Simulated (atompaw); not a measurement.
# PBE PAW (atompaw) dataset for platinum (Pt), scalar-relativistic all-electron reference.

Pt, PAW, made with atompaw 4.2.0.5 (PBE, scalar-relativistic). Core [Xe] 4f14, reference 5d9 6s0.5 6p0 (charge +0.5). Waves: 6s (bound): rc 2.95 bohr; 6s channel at 0.75 Ry: rc 2.95 bohr; 6p (bound, empty): rc 2.95 bohr; 6p channel at 2.9 Ry: rc 2.95 bohr; 5d (bound): rc 2.95 bohr; 5d channel at 4 Ry: rc 2.95 bohr. Local part: troulliermartins scheme with l = 3 at 0 Ry, radius 2.95 bohr. Core correction: smooth core density matched at 1.46 bohr. Augmentation charge: besselshape compensation charge, radius 2.40 bohr; PAW radius 2.95 bohr; waves and projectors: custom rrkj gramschmidtortho.

What the tests gave:

* Cutoffs needed: 12 Ry and 18 Ry (the cutoffs (Ry, on a coarse ladder) from which the occupation-weighted sum of valence levels, in a spherical-Bessel basis at the reference potential, stays within 10 and 1 mRy of its value at 400 Ry)
* Ghost test: no extra level below or beside the all-electron valence levels (s, p, d, f tested) (spherical-Bessel basis up to 400 Ry, 20 bohr box)
* Lowest eigenvalue of the overlap operator: 0.38 (s channel)
* Overlap eigenvalues printed by atompaw (projector basis): 0.00598, 0.153, 0.178, 0.703, 6.98, 38.4
* Share of each valence orbital outside the PAW sphere: 6s 39 %, 6p 76 %, 5d 6 %

Generation and tests took about 23 s on one core of a shared server CPU.
